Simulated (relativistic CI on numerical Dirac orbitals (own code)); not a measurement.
Energy levels of Cm86+

These numbers are calculated, not measured: Dirac-Coulomb-Breit CI, orbitals from a KLI potential per configuration, model QED (radiative potential, 1s self-energy scaled to tabulated hydrogen-like ionisation energies), unscaled Slater integrals (own radial code, finite nucleus).

CI space (outside the closed core 1s2): 2s2.2p6, 2s2.2p5.3s, 2s2.2p5.3p, 2s2.2p5.3d, 2s.2p6.3s, 2s.2p6.3p, 2s.2p6.3d, 2s2.2p5.4s, 2s2.2p5.4p, 2s2.2p5.4d, 2s2.2p5.4f, 2s2.2p4.3s2, 2s2.2p4.3s.3p, 2s2.2p4.3s.3d, 2s2.2p4.3p2, 2s2.2p4.3p.3d. Levels of other configurations are missing.

| No. | Configuration | Term | J | E (10³ cm⁻¹) | % | Lifetime (s) | jj configuration (%) |
| --- | --- | --- | --- | --- | --- | --- | --- |
| 1 | 2s2.2p6 | 1S | 0 | 0 | 100 |  | closed (100) |
| 2 | 2s2.2p5.3s | 3P° | 2 | 112401 | 100 | 2.01e-11 | 2p3/2^3 3s (100) |
| 3 | 2s2.2p5.3s | 1P° | 1 | 112503 | 67 | 1.67e-15 | 2p3/2^3 3s (100) |
| 4 | 2s2.2p5.3p | 3D | 2 | 114270 | 50 | 2.19e-13 | 2p3/2^3 3p1/2 (100) |
| 5 | 2s2.2p5.3p | 3P | 1 | 114271 | 50 | 1.64e-12 | 2p3/2^3 3p1/2 (100) |
| 6 | 2s2.2p5.3p | 3D | 3 | 125199 | 100 | 4.28e-14 | 2p3/2^3 3p3/2 (100) |
| 7 | 2s2.2p5.3p | 1P | 1 | 125211 | 56 | 4.35e-14 | 2p3/2^3 3p3/2 (100) |
| 8 | 2s2.2p5.3p | 3P | 2 | 125359 | 67 | 3.47e-14 | 2p3/2^3 3p3/2 (100) |
| 9 | 2s2.2p5.3p | 1S | 0 | 126039 | 65 | 3.53e-14 | 2p3/2^3 3p3/2 (100) |
| 10 | 2s2.2p5.3d | 3P° | 0 | 126996 | 100 | 6.09e-14 | 2p3/2^3 3d3/2 (100) |
| 11 | 2s2.2p5.3d | 3F° | 3 | 127068 | 54 | 5.99e-14 | 2p3/2^3 3d3/2 (100) |
| 12 | 2s2.2p5.3d | 3P° | 1 | 127099 | 59 | 1.81e-15 | 2p3/2^3 3d3/2 (99) |
| 13 | 2s2.2p5.3d | 3D° | 2 | 127185 | 54 | 5.82e-14 | 2p3/2^3 3d3/2 (100) |
| 14 | 2s2.2p5.3d | 3F° | 4 | 129345 | 100 | 1.37e-12 | 2p3/2^3 3d5/2 (100) |
| 15 | 2s2.2p5.3d | 1D° | 2 | 129438 | 47 | 5.33e-13 | 2p3/2^3 3d5/2 (100) |
| 16 | 2s2.2p5.3d | 3D° | 3 | 129547 | 71 | 1.29e-12 | 2p3/2^3 3d5/2 (100) |
| 17 | 2s2.2p5.3d | 1P° | 1 | 129848 | 62 | 1.19e-16 | 2p3/2^3 3d5/2 (99) |
| 18 | 2s2.2p5.3s | 3P° | 0 | 151403 | 100 | 8.62e-13 | 2p1/2 2p3/2^4 3s (100) |
| 19 | 2s2.2p5.3s | 3P° | 1 | 151427 | 66 | 6.68e-15 | 2p1/2 2p3/2^4 3s (100) |
| 20 | 2s2.2p5.3p | 3D | 1 | 153170 | 74 | 8.74e-13 | 2p1/2 2p3/2^4 3p1/2 (100) |
| 21 | 2s2.2p5.3p | 3P | 0 | 153819 | 65 | 3.01e-13 | 2p1/2 2p3/2^4 3p1/2 (100) |
| 22 | 2s.2p6.3s | 3S | 1 | 157416 | 100 | 3.13e-15 | 2s 3s (100) |
| 23 | 2s.2p6.3s | 1S | 0 | 157886 | 100 | 3.31e-15 | 2s 3s (100) |
| 24 | 2s.2p6.3p | 3P° | 1 | 159295 | 67 | 5.21e-16 | 2s 3p1/2 (100) |
| 25 | 2s.2p6.3p | 3P° | 0 | 159318 | 100 | 3.18e-15 | 2s 3p1/2 (100) |
| 26 | 2s2.2p5.4s | 3P° | 2 | 163619 | 100 | 3.59e-15 | 2p3/2^3 4s (100) |
| 27 | 2s2.2p5.4s | 1P° | 1 | 163656 | 67 | 2.01e-15 | 2p3/2^3 4s (100) |
| 28 | 2s2.2p5.3p | 3D | 2 | 164243 | 48 | 2.50e-14 | 2p1/2 2p3/2^4 3p3/2 (96) |
| 29 | 2s2.2p5.3p | 3P | 1 | 164251 | 46 | 2.22e-14 | 2p1/2 2p3/2^4 3p3/2 (92) |
| 30 | 2s2.2p5.4p | 3D | 2 | 164383 | 48 | 3.11e-15 | 2p3/2^3 4p1/2 (96) |
| 31 | 2s2.2p5.4p | 3P | 1 | 164392 | 46 | 3.28e-15 | 2p3/2^3 4p1/2 (92) |
| 32 | 2s2.2p5.3d | 3F° | 2 | 166093 | 75 | 5.50e-14 | 2p1/2 2p3/2^4 3d3/2 (100) |
| 33 | 2s2.2p5.3d | 3D° | 1 | 166310 | 50 | 1.88e-16 | 2p1/2 2p3/2^4 3d3/2 (100) |
| 34 | 2s2.2p5.3d | 3P° | 2 | 168451 | 47 | 2.04e-13 | 2p1/2 2p3/2^4 3d5/2 (99) |
| 35 | 2s2.2p5.3d | 3F° | 3 | 168478 | 44 | 4.69e-13 | 2p1/2 2p3/2^4 3d5/2 (100) |
| 36 | 2s2.2p5.4p | 3D | 3 | 168862 | 100 | 7.63e-15 | 2p3/2^3 4p3/2 (100) |
| 37 | 2s2.2p5.4p | 1P | 1 | 168871 | 56 | 7.72e-15 | 2p3/2^3 4p3/2 (100) |
| 38 | 2s2.2p5.4p | 3P | 2 | 168923 | 67 | 7.56e-15 | 2p3/2^3 4p3/2 (100) |
| 39 | 2s2.2p5.4p | 1S | 0 | 169156 | 66 | 7.59e-15 | 2p3/2^3 4p3/2 (100) |
| 40 | 2s2.2p5.4d | 3P° | 0 | 169547 | 100 | 2.80e-15 | 2p3/2^3 4d3/2 (100) |
| 41 | 2s2.2p5.4d | 3F° | 3 | 169572 | 53 | 2.78e-15 | 2p3/2^3 4d3/2 (100) |
| 42 | 2s2.2p5.4d | 3P° | 1 | 169583 | 58 | 1.79e-15 | 2p3/2^3 4d3/2 (99) |
| 43 | 2s2.2p5.4d | 3D° | 2 | 169614 | 54 | 2.83e-15 | 2p3/2^3 4d3/2 (100) |
| 44 | 2s.2p6.3p | 3P° | 2 | 170289 | 99 | 3.33e-15 | 2s 3p3/2 (99) |
| 45 | 2s.2p6.3p | 1P° | 1 | 170362 | 67 | 5.89e-16 | 2s 3p3/2 (99) |
| 46 | 2s2.2p5.4d | 3F° | 4 | 170556 | 100 | 2.49e-15 | 2p3/2^3 4d5/2 (100) |
| 47 | 2s2.2p5.4d | 1D° | 2 | 170595 | 47 | 2.29e-15 | 2p3/2^3 4d5/2 (99) |
| 48 | 2s2.2p5.4d | 3D° | 3 | 170631 | 71 | 2.50e-15 | 2p3/2^3 4d5/2 (100) |
| 49 | 2s2.2p5.4d | 1P° | 1 | 170745 | 62 | 3.01e-16 | 2p3/2^3 4d5/2 (99) |
| 50 | 2s2.2p5.4f | 3D | 1 | 170889 | 97 | 1.43e-15 | 2p3/2^3 4f5/2 (97) |
| 51 | 2s2.2p5.4f | 3G | 4 | 170923 | 53 | 1.17e-15 | 2p3/2^3 4f5/2 (100) |
| 52 | 2s2.2p5.4f | 3F | 2 | 170935 | 48 | 1.27e-15 | 2p3/2^3 4f5/2 (98) |
| 53 | 2s2.2p5.4f | 3F | 3 | 170963 | 50 | 1.18e-15 | 2p3/2^3 4f5/2 (100) |
| 54 | 2s2.2p5.4f | 3G | 5 | 171372 | 100 | 1.23e-15 | 2p3/2^3 4f7/2 (100) |
| 55 | 2s2.2p5.4f | 1D | 2 | 171386 | 59 | 1.24e-15 | 2p3/2^3 4f7/2 (99) |
| 56 | 2s2.2p5.4f | 1F | 3 | 171396 | 44 | 1.27e-15 | 2p3/2^3 4f7/2 (100) |
| 57 | 2s2.2p5.4f | 3F | 4 | 171413 | 72 | 1.24e-15 | 2p3/2^3 4f7/2 (100) |
| 58 | 2s.2p6.3d | 3D | 1 | 172180 | 97 | 2.02e-15 | 2s 3d3/2 (97) |
| 59 | 2s.2p6.3d | 3D | 2 | 172199 | 63 | 2.21e-15 | 2s 3d3/2 (98) |
| 60 | 2s.2p6.3d | 3D | 3 | 174447 | 100 | 2.87e-15 | 2s 3d5/2 (100) |
| 61 | 2s.2p6.3d | 1D | 2 | 174608 | 64 | 2.33e-15 | 2s 3d5/2 (100) |
| 62 | 2s2.2p5.4s | 3P° | 0 | 202662 | 100 | 3.64e-15 | 2p1/2 2p3/2^4 4s (100) |
| 63 | 2s2.2p5.4s | 3P° | 1 | 202667 | 67 | 2.93e-15 | 2p1/2 2p3/2^4 4s (100) |
| 64 | 2s2.2p5.4p | 3D | 1 | 203381 | 74 | 3.03e-15 | 2p1/2 2p3/2^4 4p1/2 (100) |
| 65 | 2s2.2p5.4p | 3P | 0 | 203602 | 66 | 3.09e-15 | 2p1/2 2p3/2^4 4p1/2 (100) |
| 66 | 2s2.2p5.4p | 3D | 2 | 207918 | 50 | 7.49e-15 | 2p1/2 2p3/2^4 4p3/2 (100) |
| 67 | 2s2.2p5.4p | 3P | 1 | 207921 | 50 | 7.66e-15 | 2p1/2 2p3/2^4 4p3/2 (100) |
| 68 | 2s2.2p5.4d | 3F° | 2 | 208615 | 75 | 2.79e-15 | 2p1/2 2p3/2^4 4d3/2 (100) |
| 69 | 2s2.2p5.4d | 3D° | 1 | 208700 | 50 | 3.96e-16 | 2p1/2 2p3/2^4 4d3/2 (100) |
| 70 | 2s2.2p5.4d | 3P° | 2 | 209636 | 48 | 2.49e-15 | 2p1/2 2p3/2^4 4d5/2 (100) |

Energies count from the lowest computed level; ° marks odd parity; lifetimes are radiative, by E1, M1, E2, M2 decay to levels of this space only. Filled j subshells are mostly left out of the jj labels.

The mean weight of the leading LS term, summed over parents, in these 70 levels is 70 %, and that of the leading jj configuration (from the same eigenvectors) 99 %, so jj coupling describes them better and the LS labels are nominal.

At this charge energies of transitions that change n are usually good to better than 1 %, and those within a shell (Δn = 0) to a few per cent.

LS names give the leading component of a level, which can be under half, so a name can repeat, a term be missing and a line seem to break the LS rules.

The run behind this took 0.83 s of wall time on one thread (processor not recorded).
